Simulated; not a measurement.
Results of a calculation; reference values are marked as such.
All-electron atom: Bk in [Rn] 5f8 7s2 7p1 (not the ground configuration). Level of theory: Dirac Kohn-Sham, PBE, spin-unpolarised, spherical densities, finite nucleus; open shells are shared between the two j in proportion to 2j + 1; Fermi nuclear charge, rms radius 5.82 fm (estimated from 0.836 A^(1/3) + 0.57 fm) (a radial shooting solver on a logarithmic mesh with Libxc functionals).

Normalised radial functions P(r) = r R(r) (large component), r in bohr:

```
   r/bohr * 6p1/2 (the largest magnitude, 0.985, reaches the edge; | marks zero)
 0.001187                             *
 0.001661                             |*
 0.002306                             |*
 0.003227                             |*
 0.004516                             | *
 0.006268                             | *
 0.008772                             |  *
  0.01218                             |   *
  0.01704                             |    *
  0.02384                             |    *
   0.0331                             |   *
  0.04632                             *
   0.0643                         *   |
  0.08998                      *      |
   0.1259                          *  |
   0.1748                             |     *
   0.2446                             |        *
   0.3422                           * |
   0.4751               *             |
   0.6648                       *     |
   0.9229                             |               *
    1.291                             |                          *
    1.807                             |                   *
    2.509                             |       *
    3.511                             | *
    4.912                             *
    6.819                             *
    9.543                             *
    13.25                             *
    18.54                             *
```

6p1/2: eigenvalue -38.867 eV, 4 radial nodes at r = 0.0477, 0.142, 0.328, 0.732 bohr, <r> = 1.47 bohr, 90 % of the charge inside 2.11 bohr.

The calculation behind this took 0.16 s of wall time on one thread (processor not recorded).
